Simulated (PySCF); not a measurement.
Intended: CdI (SMILES [Cd+][I]), charge +1, singlet, geometry from GFN2-xTB (such geometries of metal compounds can be far from the true shape) (core potentials on Cd, I), M06/def2-SV(P) run with PySCF.

PySCF was given this input:
```python
from pyscf import gto, scf, dft

mol = gto.Mole()
mol.atom = '''
Cd   -0.00000000   -0.00000000   -1.34136029
Cd   -0.00000000   -0.00000000   -1.34136029
I     0.00000000    0.00000000    1.21481687
'''
mol.basis = 'def2-sv(p)'
mol.ecp = {'Cd': 'def2-sv(p)', 'I': 'def2-sv(p)'}
mol.charge = 1
mol.spin = 0
mol.verbose = 4
mol.build()

mf = dft.RKS(mol)
mf.xc = 'm06'
mf.kernel()
```

It wrote (shortened):

```
PySCF version 2.14.0

[INPUT] verbose = 4
[INPUT] num. atoms = 3
[INPUT] num. electrons = 64
[INPUT] charge = 1
[INPUT] spin (= nelec alpha-beta = 2S) = 0
[INPUT] symmetry False subgroup None
[INPUT] Mole.unit = angstrom
[INPUT] Symbol           X                Y                Z      unit          X                Y                Z       unit  Magmom
[INPUT]  1 Cd     0.000000000000   0.000000000000  -1.341360290000 AA    0.000000000000   0.000000000000  -2.534803582467 Bohr   0.0
[INPUT]  2 Cd     0.000000000000   0.000000000000  -1.341360290000 AA    0.000000000000   0.000000000000  -2.534803582467 Bohr   0.0
[INPUT]  3 I      0.000000000000   0.000000000000   1.214816870000 AA    0.000000000000   0.000000000000   2.295671175801 Bohr   0.0

WARN: Atoms [0 1] have the same coordinates

WARN: Atoms [1 0] have the same coordinates

Traceback (most recent call last):
  File "input.py", line 14, in <module>
  File "site-packages/pyscf/gto/mole.py", line 2624, in build
  File "site-packages/pyscf/gto/mole.py", line 2854, in dump_input
  File "site-packages/pyscf/gto/mole.py", line 2440, in enuc
  File "site-packages/pyscf/gto/mole.py", line 1545, in classical_coulomb_energy
RuntimeError: Ill geometry
```

Task: Why isn't this the intended calculation, and what should change?

Result: The line of atom 1 was pasted twice. The program stops before any SCF cycle: `RuntimeError: Ill geometry`. Mend: delete the second copy.
```diff
 mol.atom = '''
-Cd   -0.00000000   -0.00000000   -1.34136029
-Cd   -0.00000000   -0.00000000   -1.34136029
-I     0.00000000    0.00000000    1.21481687
+    Cd   -0.000000   -0.000000   -1.341360
+    I     0.000000    0.000000    1.214817
 '''
```
The mended run converges to -465.25999 Eh.
